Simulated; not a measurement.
Reactions of C3H6S2Si (`C#CSS[SiH2]C`).

Computed with an electronic-structure code on PBE0-D4/def2-TZVP structures; ΔE is electronic, products minus reactants. CBS: MP2 limit from def2 TZ/QZ plus the TZ coupled-cluster correction, frozen cores. This one scheme is used for every species, atoms too. DFT in def2-TZVPP. Open shells (•) are unrestricted, without spin–orbit coupling. Spin–orbit coupling would lower the free atoms: a little for C, S, Si. For Se outer-core shells are correlated without core-valence functions, so the limit isn't a true one: a few kJ/mol of doubt a bond, and 10 to 20 or more in all where bonds break to atoms. Scalar relativity is left out up to krypton. Each species was taken in one conformer, which may not be the lowest.

```json
{"reaction": "`C#CSS[SiH2]C` + `BN` → `BN[SiH2]C` + `C#CSS`", "MP2/CBS(def2) (eV)": "0.27", "ωB97X-V (eV)": "0.20", "PBE0-D4 (eV)": "0.29", "CCSD(T)/CBS(def2) (eV)": "0.22"}
{"reaction": "`C#CSS[SiH2]C` + `OB[SiH3]` → `C[SiH2]OB[SiH3]` + `C#CSS`", "MP2/CBS(def2) (eV)": "-0.20", "ωB97X-V (eV)": "-0.28", "PBE0-D4 (eV)": "-0.16", "CCSD(T)/CBS(def2) (eV)": "-0.25"}
{"reaction": "`C#CSS[SiH2]C` + H₂Se → `C#C[SeH]` + `C[SiH2]SS`", "MP2/CBS(def2) (eV)": "0.12", "ωB97X-V (eV)": "0.07", "PBE0-D4 (eV)": "0.14", "CCSD(T)/CBS(def2) (eV)": "0.09"}
{"reaction": "`C#CSS[SiH2]C` + `BN[SiH3]` → `BN([SiH3])[SiH2]C` + `C#CSS`", "MP2/CBS(def2) (eV)": "0.20", "ωB97X-V (eV)": "0.16", "PBE0-D4 (eV)": "0.23", "CCSD(T)/CBS(def2) (eV)": "0.17"}
{"reaction": "`C#CSS[SiH2]C` → 3 C• + 6 H• + 2 S• + Si•", "MP2/CBS(def2) (eV)": "46.65", "ωB97X-V (eV)": "45.86", "PBE0-D4 (eV)": "46.04", "CCSD(T)/CBS(def2) (eV)": "45.70"}
{"reaction": "`C#CSS[SiH2]C` + NH₃ → `C#CN` + `C[SiH2]SS`", "MP2/CBS(def2) (eV)": "0.39", "ωB97X-V (eV)": "0.16", "PBE0-D4 (eV)": "0.20", "CCSD(T)/CBS(def2) (eV)": "0.30"}
{"reaction": "`C#CSS[SiH2]C` → `C#CSS` + `C[SiH]`", "MP2/CBS(def2) (eV)": "3.36", "ωB97X-V (eV)": "3.17", "PBE0-D4 (eV)": "3.21", "CCSD(T)/CBS(def2) (eV)": "3.11"}
{"reaction": "`C#CSS[SiH2]C` + `C[SeH]` → `C[SiH2][Se]C` + `C#CSS`", "MP2/CBS(def2) (eV)": "0.00", "ωB97X-V (eV)": "0.00", "PBE0-D4 (eV)": "-0.01", "CCSD(T)/CBS(def2) (eV)": "-0.01"}
{"reaction": "`C#CSS[SiH2]C` + H–F → `C[SiH2]F` + `C#CSS`", "MP2/CBS(def2) (eV)": "-0.66", "ωB97X-V (eV)": "-0.82", "PBE0-D4 (eV)": "-0.66", "CCSD(T)/CBS(def2) (eV)": "-0.73"}
{"reaction": "`C#CSS[SiH2]C` + `BO` → `BO[SiH2]C` + `C#CSS`", "MP2/CBS(def2) (eV)": "-0.20", "ωB97X-V (eV)": "-0.29", "PBE0-D4 (eV)": "-0.16", "CCSD(T)/CBS(def2) (eV)": "-0.26"}
```

Largest T1 diagnostic: 0.014, for `OB[SiH3]`.

Wall-clock times of runs on species here (2 to 15 atoms): PBE0-D4/def2-TZVPP single point (20 runs), 0.15 to 6 s each on 2 to 4 threads, plus one NVIDIA H100 GPU for 2 of the runs; wB97X-V/def2-TZVPP single point (20 runs), 0.4 to 15 s each on 2 to 4 threads, plus one NVIDIA H100 GPU for 2 of the runs; CCSD(T)/def2-TZVPP single point (20 runs), 0.25 s to 10 min each on 2 to 4 threads, plus one NVIDIA H100 GPU for 4 of the runs; PBE0-D4/def2-TZVP relaxation (20 runs), 0.76 to 52 s each on 2 to 4 threads, plus one NVIDIA H100 GPU for 2 of the runs; PBE0-D4/def2-TZVP vibrational analysis (19 runs), 1.2 s to 3.8 min each on 2 to 4 threads, plus one NVIDIA H100 GPU for one of the runs. They ran on various AMD EPYC and Arm Neoverse processors (where recorded). Some hosts and some GPUs were shared, and the program was a development build.
